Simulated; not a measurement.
`COC#C[SiH3]` + `BO[SiH2]S` → `BO[SiH2]S[SiH3]` + `C#COC`  (ligand exchange at the Si–C bond)

Program: an electronic-structure code. Geometries: PBE0-D4/def2-TZVP. ΔE: electronic, gas phase. CCSD(T)/CBS is the MP2 limit (def2-TZVPP, def2-QZVPP) plus CCSD(T) − MP2 in def2-TZVPP, frozen cores. This one scheme is used for every species. DFT in def2-TZVPP. One conformer a species, not always the lowest.

```tsv
species	r2SCAN energy (Eh)
`COC#C[SiH3]`	-482.50325
`BO[SiH2]S`	-790.81805
`BO[SiH2]S[SiH3]`	-1081.51741
`C#COC`	-191.80872
```

(1) Work out ΔE.

Largest T1 diagnostic among the species: 0.013.

## Answers

(1) ΔE = (-1081.51741) + (-191.80872) − (-482.50325) − (-790.81805) = -0.00483 Eh = -3.0 kcal/mol. CCSD(T)/CBS gives -4.1 kcal/mol.

In def2-TZVPP, CCSD(T) changes the Hartree–Fock value by −1.7 kcal/mol (the triples alone add −0.2 kcal/mol) and MP2 changes it by −2.2 kcal/mol. The D4 term adds −2.4 kcal/mol with B3LYP and −1.3 kcal/mol with PBE0; it sums over pairs of atoms, weighted by their polarisabilities, and B3LYP, whose exchange is more repulsive, gets the larger term.

B3LYP here is the variant with VWN-RPA as its local correlation; programs differ in this.

Wall times of runs on species here (8 to 12 atoms): PBE0-D4/def2-TZVPP single point (4 runs), 2.5 to 4.7 s each; PBE0-D4/def2-TZVP vibrational analysis (2 runs), 2.4 to 2.5 min each. They ran on 2 to 4 threads of various Arm Neoverse and Intel Xeon processors (where recorded). Some hosts were shared with other jobs. The program was a development build.
